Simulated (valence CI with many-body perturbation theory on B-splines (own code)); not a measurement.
**Bh¹⁰¹⁺: one-electron terms**

Method: relativistic CI+MBPT: four valence electrons over a frozen Dirac-Fock core [He], radial functions for each j: 11 s, 11 p, 9 d, 7 f, 5 g, 2 h, 1 i, with the one-electron correlation potential Σ1, the two-electron term Σ2, the three-electron term Σ3, Breit, model QED; selected CI, second order for the rest (own B-spline code, finite nucleus).

No measured spectrum was set against this ion. As an estimate, large intervals hold to a few tenths of a per cent, small ones and those within an open d or f shell to about a per cent. Among the levels kept, up to 280 cm⁻¹ of a level comes from second order outside the variational space, and about a tenth of that is noise between levels of different J, which matters for small intervals.

These are the spectroscopic orbitals of the CI (the correlating ones are not listed), shaped by the core and the other valence electrons. h is the expectation value of the core's Dirac-Fock operator, without the valence repulsion; Σ1 is computed up to l = 3 at one energy for each symmetry, that of its lowest orbital but kept below the first core excitation, so for empty shells it is not the orbital's own correlation shift; Breit and QED include the response of the core.

```tsv
Orbital	h (hartree)	Σ1 (cm⁻¹)	Breit (cm⁻¹)	QED (cm⁻¹)	⟨r⟩ (bohr)
2s1/2	-1784.3	-2410	494235	715882	0.04284
3s1/2	-749.31	-665	130956	200523	0.1048
4s1/2	-404.64	-265	49755	79928	0.1966
5s1/2	-251.82	-130	24256	39343	0.3176
2p1/2	-1772.3	-9304	1031026	154016	0.03354
3p1/2	-746.23	-2295	254481	32434	0.09605
4p1/2	-403.45	-890	92581	12318	0.1881
5p1/2	-251.24	-433	44720	5959	0.3095
2p3/2	-1435.2	-2418	196142	132470	0.04525
3p3/2	-645.69	-629	59622	35419	0.1133
4p3/2	-361.86	-252	37776	14345	0.2113
5p3/2	-230.34	-126	19125	7181	0.3387
3d3/2	-644.72	-256	7236	2635	0.09454
4d3/2	-361.45	-117	4072	1943	0.1928
5d3/2	-230.13	-61.9	1826	1159	0.3205
3d5/2	-622.5	-170	2018	10545	0.09964
4d5/2	-351.95	-76.5	1157	5136	0.1991
5d5/2	-225.26	-40.2	564	2771	0.3281
4f5/2	-351.87	-16.5	39.0	-1018	0.1703
5f5/2	-225.23	-9.7	32.8	-465	0.2995
4f7/2	-347.47	-14.0	11.9	1070	0.1736
5f7/2	-222.96	-8.1	10.1	603	0.3034
5g7/2	-222.95		0.2	-356	0.2643
5g9/2	-221.62		0.0	284	0.2668
```

Among the shells of the start configuration 2s2 2p2, Σ1 is largest in size for 2p1/2, where it is 0.0024 % of h.

Lowest root of each symmetry, sizes in configuration state functions:

```tsv
J	Parity	Roots	Reference	Variational	Second order	Change by selected CI (cm⁻¹)	Change by second order (cm⁻¹)
0	even	10	38	15818	27775	-69754	0
1	even	16	82	39999	105310	-46784	-13
2	even	17	91	39998	194902	-47661	-80
3	even	6	61	39998	194234	-40162	-20
4	even	2	28	24603	101275	-43961	-5
5	even	1	8	17720	32558	-24913	-11
0	odd	7	34	15586	19140	-42923	-1
1	odd	18	88	39999	100616	-61290	-15
2	odd	17	99	39999	194715	-53599	-83
3	odd	7	76	39996	194337	-36201	-56
4	odd	2	44	25082	101412	-35122	-6
```

Time and hardware: the run behind this took 2.7 min of wall time on one thread of Arm Neoverse V2. The host was shared, so the time is rough.
